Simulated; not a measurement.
C6H8, triplet, at a GFN2-xTB geometry (a higher spin typed on purpose: for a closed-shell molecule this is an excited state). Base run: HF/3-21G.

Input for the program:
Input:
```yaml
crystal:
  periodic: [false, false, false]
  atoms:
    - {symbol: C, position_ang: [0.29204972, -1.33373480, 0.37611126]}
    - {symbol: C, position_ang: [1.38596674, -0.46486984, 0.08158482]}
    - {symbol: C, position_ang: [1.16947575, 0.83789033, -0.27190093]}
    - {symbol: C, position_ang: [-0.15697248, 1.35345216, -0.38617111]}
    - {symbol: C, position_ang: [-1.29335822, 0.41863186, -0.41164593]}
    - {symbol: C, position_ang: [-1.04697997, -0.76025336, 0.58594219]}
    - {symbol: H, position_ang: [0.42643304, -2.40151465, 0.33826598]}
    - {symbol: H, position_ang: [2.38896484, -0.86311532, 0.11710703]}
    - {symbol: H, position_ang: [2.00163683, 1.50401583, -0.44409629]}
    - {symbol: H, position_ang: [-0.32770576, 2.41592597, -0.34561868]}
    - {symbol: H, position_ang: [-1.39716864, -0.04195927, -1.40249004]}
    - {symbol: H, position_ang: [-2.23303014, 0.92384547, -0.17885317]}
    - {symbol: H, position_ang: [-1.82763550, -1.51658489, 0.48127050]}
    - {symbol: H, position_ang: [-1.13258388, -0.32731124, 1.59089290]}
basis:
  gaussian:
    orbitals: 3-21G.json
hamiltonian:
  xc: hf
magnetization: {spin_polarized: true, initial_magnetization: 2}
```
The basis file holds 3-21G in the JSON format of the Basis Set Exchange.

The bond that is stretched is that between atoms 10 and 4. A test that says stable can miss a lower solution.

The base run was repeated with changes; each row names its change, and settings that it needs were set with it.

| change | ΔE vs base (eV) | <S^2> | stability test says |
|---|---|---|---|
| base | 0.00 | 2.070 | minimum |
| spin_polarized = on; lower_state_search = off | 0.01 | 2.022 | undecided (no full test) |
| spin_polarized = on; lower_state_search = standard | 0.00 | 2.070 | minimum |
| bond × 1.25 | 0.87 | 2.082 | minimum |
| spin_polarized = on; lower_state_search = off; bond × 1.25 | 0.87 | 2.082 | undecided (no full test) |
| spin_polarized = on; lower_state_search = standard; bond × 1.25 | 0.87 | 2.082 | minimum |
| bond × 1.5 | 2.22 | 2.238 | minimum |
| spin_polarized = on; lower_state_search = off; bond × 1.5 | 2.22 | 2.238 | undecided (no full test) |
| spin_polarized = on; lower_state_search = standard; bond × 1.5 | 2.22 | 2.238 | minimum |
| bond × 1.8 | 3.18 | 2.710 | minimum |
| spin_polarized = on; lower_state_search = off; bond × 1.8 | 3.48 | 2.650 | undecided (no full test) |
| spin_polarized = on; lower_state_search = standard; bond × 1.8 | 3.18 | 2.710 | minimum |
| bond × 2.2 | 2.62 | 2.992 | minimum |
| spin_polarized = on; lower_state_search = off; bond × 2.2 | 3.30 | 2.765 | undecided (no full test) |
| spin_polarized = on; lower_state_search = standard; bond × 2.2 | 2.62 | 2.992 | minimum |
| bond × 3.0 | 2.34 | 2.993 | minimum |
| spin_polarized = on; lower_state_search = off; bond × 3.0 | 3.13 | 2.792 | undecided (no full test) |
| spin_polarized = on; lower_state_search = standard; bond × 3.0 | 2.34 | 2.993 | minimum |

On stretching, the SCF can end on different states; <S^2> shows the spin contamination of each.
